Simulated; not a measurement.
Q: These are the eigenvalues of the occupied orbitals of an atom or ion with whole-number occupations (eV). Calculated with a radial shooting solver on a logarithmic mesh with Libxc functionals: scalar-relativistic Kohn-Sham, PBE, spin-polarised, spherical densities, finite nucleus; Fermi nuclear charge, rms radius of each element as measured or else 0.836 A^(1/3) + 0.57 fm.

| orbital | eigenvalue |
|---|---|
| 1s down | -112926.5 |
| 1s up | -112926.5 |
| 2s up | -21059.87 |
| 2s down | -21059.87 |
| 2p up | -17579.81 |
| 2p down | -17579.81 |
| 3s up | -5325.872 |
| 3s down | -5325.783 |
| 3p up | -4356.424 |
| 3p down | -4356.330 |
| 3d up | -3498.060 |
| 3d down | -3497.988 |
| 4s up | -1375.442 |
| 4s down | -1375.382 |
| 4p up | -1058.393 |
| 4p down | -1058.343 |
| 4d up | -733.4750 |
| 4d down | -733.4220 |
| 4f up | -387.3526 |
| 4f down | -387.2665 |
| 5s up | -332.4991 |
| 5s down | -332.1903 |
| 5p up | -235.1336 |
| 5p down | -234.7093 |
| 5d up | -131.0522 |
| 5d down | -130.4953 |
| 6s up | -81.5967 |
| 6s down | -80.9733 |
| 6p up | -56.9115 |
| 6p down | -56.4127 |
| 5f up | -38.2753 |

Which element is it, and in what charge state? The configuration may be excited. Open shells, if any, are filled with parallel spins first.

A: Z = 91, protactinium, charge +4: Pa4+ in [Rn] 5f1. The list shows which subshells hold electrons but not how many an open one holds; the 1s level, -4150 hartree, gives Z - s = 91.1 by -(Z - s)^2/2, which with screening and relativity narrows Z to a few neighbours, and the depths of the outer levels then fix element, charge and occupations together.

Cost: the calculation behind this needed 0.34 s on one thread (processor not recorded).
